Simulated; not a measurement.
Q: The neptunium ion Np6+ is in [Rn] 5f1. Method: scalar-relativistic Kohn-Sham, r2SCAN, spin-polarised, spherical densities, finite nucleus; meta-GGA in the generalised Kohn-Sham scheme; Fermi nuclear charge, rms radius of each element as measured or else 0.836 A^(1/3) + 0.57 fm; computed with a radial shooting solver on a logarithmic mesh with Libxc functionals. Open shells are filled with parallel spins first. One electron is removed from 5f, 5d, 6s, 6p in turn, with full relaxation. Which removal costs least, and what does each cost?

A: 5f 82.623 eV; 6p 94.569 eV; 6s 125.51 eV; 5d 191.19 eV. The 5f electron leaves first.

Timing: 5 timed runs behind this took 0.25 to 0.3 s of wall time each (median 0.3 s), on one thread (processor not recorded).
